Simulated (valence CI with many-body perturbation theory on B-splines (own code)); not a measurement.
## Cm XLVI: key properties

Computed by relativistic CI+MBPT: five valence electrons over a frozen Dirac-Fock core [Kr] 4d10, radial functions for each j: 7 s, 7 p, 7 d, 7 f, 4 g, 2 h, with the one-electron correlation potential Σ1 (screened to all orders), the two-electron term Σ2, the three-electron term Σ3, Breit, model QED; selected single and double excitations, second order for the rest, scaled by the run's own slope (own B-spline code, finite nucleus).

No measured spectrum was set against this ion. As an estimate, large intervals hold to a few tenths of a per cent, small ones and those within an open d or f shell to about a per cent. Among the levels kept, up to 930 cm⁻¹ of a level comes from second order outside the variational space, and about a tenth of that is noise between levels of different J, which matters for small intervals. Only levels of the ground parity were solved; by the run's estimate the other parity begins above the list, which can be wrong where configurations are misplaced.

Levels are named by their leading jj configuration (3d3/2^4 stands for four electrons in 3d with j = 3/2), which in mixed levels can hold well under half, so a name can repeat and another be missing.

Rates and lifetimes use the calculated energies. Strong lines usually hold to 10 to 20 %, long lifetimes can be off by a factor of two.

Question: What is the ground level?

Answer: (4f5/2^5) J=5/2, composition 36 % 4f⁵ ⁴G° + 20 % 4f⁵ ⁶H° + 19 % 4f⁵ ²F°, g = 0.723.

Question: What is the ionisation energy?

Answer: 2265.3 eV; NIST lists 2240 ± 110 eV (theoretical).

Question: How well does LS coupling describe the low levels?

Answer: Among the lowest 20 levels the leading LS term, summed over configurations, holds 31 % on average. For single configurations the figures are 31 % in LS and 87 % in jj coupling. Terms mix most in the J = 9/2 level at 24.92 eV, where the leading one holds 17 %.

Question: Name the longest-lived excited levels whose lifetime is computed, and their main decay.

Answer: (4f5/2^3 4f7/2^2) J=21/2 at 38.69 eV lives 4.72 s, mostly by M1 to (4f5/2^3 4f7/2^2) J=19/2. The lifetime of (4f5/2^4 4f7/2) J=15/2 is too uncertain to give, and may be longer.

The run behind this took 4.5 min of wall time on one thread of Intel Xeon at 2.3 GHz. The host was shared with other jobs, which can slow a run.
